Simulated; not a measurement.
Neutral meitnerium inside a hard spherical wall (all orbitals vanish at R), configuration held at [Rn] 5f14 6d7 7s2 and not refilled when levels cross. All-electron calculation, scalar-relativistic Kohn-Sham, LDA (Slater exchange, VWN5 correlation), spin-polarised, spherical densities, finite nucleus; open shells are filled with parallel spins first (spin-orbit coupling, left out, can overturn this in heavy ions); Fermi nuclear charge, rms radius 6.02 fm (estimated from 0.836 A^(1/3) + 0.57 fm). Program: a radial shooting solver on a logarithmic mesh with Libxc functionals. Eigenvalues in eV for spin up, with the zero of energy where the potential of the charges vanishes at infinity; a dash marks a level that is unbound or too diffuse for the functional's potential to be trusted. A positive occupied level is held by the wall or, in an anion where self-interaction has pushed it up, behind a barrier. The pressure on the wall is -dE/dV.

| R (bohr) | E (hartree) | kinetic (hartree) | e(6p) | e(5f) | e(7s) | e(6d) | e(7p, empty) | e(7d, empty) | pressure (GPa) |
|---|---|---|---|---|---|---|---|---|---|
| free | -43568.8669 | 56325.530 | -51.404 | -50.196 | -8.786 | -6.724 | -1.297 | - | 0 |
| 20 | -43568.8669 | 56325.530 | -51.404 | -50.196 | -8.786 | -6.724 | -1.297 | 0.953 | < 0.0001 |
| 10 | -43568.8669 | 56325.531 | -51.397 | -50.189 | -8.781 | -6.718 | -1.201 | 2.990 | 0.00247 |
| 4 | -43568.3579 | 56328.471 | -44.935 | -43.178 | -1.898 | -0.681 | 12.276 | 33.167 | 118 |
| 3 | -43566.1252 | 56338.657 | -33.479 | -29.941 | 16.982 | 12.271 | 42.645 | 79.730 | 1300 |
| 2.5 | -43561.6367 | 56357.882 | -19.688 | -14.181 | 47.066 | 30.229 | 86.637 | 138.53 | 5610 |
| 1.5 | -43480.0583 | 56664.597 | 127.13 | 107.30 | 396.23 | 225.70 | 517.91 | 636.63 | 285000 |

Run times: 7 timed runs behind this took 0.4 to 0.51 s of wall time each (median 0.44 s), on one thread (processor not recorded).
